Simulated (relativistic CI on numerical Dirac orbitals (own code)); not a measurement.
# Md3+ (5f12) in a crystal field

Calculated by Dirac-Coulomb-Breit CI, orbitals from a KLI potential per configuration, model QED (radiative potential, 1s self-energy scaled to tabulated hydrogen-like ionisation energies), one configuration in a parametric crystal field, unscaled Slater integrals (own radial code). With so little scaling, terms lie 10 to 35 % too far apart, which can change the order of excited levels.

Field parameters in Wybourne normalisation. The field is a parameter set, without covalency.

S and J are read from ⟨S²⟩ = S(S + 1) and ⟨J²⟩ = J(J + 1) of each level; they are not fictitious spins.

D3d, B20 = 770, B40 = -1160, B43 = -1670, B60 = 1100, B63 = 10, B66 = -1900 cm⁻¹, the lowest 16 levels:

```csv
E (cm⁻¹),Degeneracy,Irrep,S,J
0.0,1,A1,0.98,5.99
95.6,2,E,0.98,6.00
277,2,E,0.98,6.00
333,1,A1,0.98,6.00
441,1,A2,0.98,5.98
728,1,A1,0.98,5.98
817,1,A2,0.98,6.00
828,2,E,0.98,5.99
1013,2,E,0.98,5.99
4681,1,A1,0.74,4.02
4694,2,E,0.74,4.01
4822,1,A2,0.74,4.03
4974,2,E,0.75,4.02
5318,2,E,0.76,4.01
5376,1,A1,0.76,4.02
15412,1,A2,1.00,5.00
```

C2v, B20 = -910, B22 = 720, B40 = -640, B42 = 90, B44 = -280, B60 = -900, B62 = -610, B64 = -320, B66 = 840 cm⁻¹, the lowest 16 levels:

```
E (cm⁻¹)  Degeneracy     S     J
     0.0           1  0.98  6.00
    25.8           1  0.98  6.00
     111           1  0.98  5.99
     146           1  0.98  6.00
     221           1  0.98  6.00
     253           1  0.98  6.00
     380           1  0.98  5.99
     513           1  0.98  6.00
     538           1  0.98  6.00
     790           1  0.98  6.00
     817           1  0.98  6.00
     831           1  0.98  6.00
     866           1  0.98  6.00
    4720           1  0.74  4.01
    4739           1  0.75  4.01
    4742           1  0.74  4.00
```

C2v, B20 = 360, B22 = -290, B40 = -800, B42 = 350, B44 = 680, B60 = 570, B62 = 200, B64 = 990, B66 = 540 cm⁻¹, the lowest 10 levels:

```json
{"E (cm⁻¹)": "0.0", "Degeneracy": "1", "S": "0.98", "J": "6.00"}
{"E (cm⁻¹)": "31.0", "Degeneracy": "1", "S": "0.98", "J": "6.00"}
{"E (cm⁻¹)": "112", "Degeneracy": "1", "S": "0.98", "J": "5.99"}
{"E (cm⁻¹)": "150", "Degeneracy": "1", "S": "0.98", "J": "6.00"}
{"E (cm⁻¹)": "268", "Degeneracy": "1", "S": "0.98", "J": "6.00"}
{"E (cm⁻¹)": "314", "Degeneracy": "1", "S": "0.98", "J": "6.00"}
{"E (cm⁻¹)": "365", "Degeneracy": "1", "S": "0.98", "J": "6.00"}
{"E (cm⁻¹)": "419", "Degeneracy": "1", "S": "0.98", "J": "6.00"}
{"E (cm⁻¹)": "450", "Degeneracy": "1", "S": "0.98", "J": "6.00"}
{"E (cm⁻¹)": "556", "Degeneracy": "1", "S": "0.98", "J": "6.00"}
```

The next free-ion level lies 4427 cm⁻¹ above the lowest; the field splits the ground level into components whose J stays near 6 as long as their spread is small against that gap.

Levels of this model without a field, named by their leading LS term: ³H6 0, ³F4 4427, ³H5 15212, ³F2 16447, ³H4 19688, ³F3 20984, ³P2 33258, ³H4 34274 cm⁻¹.
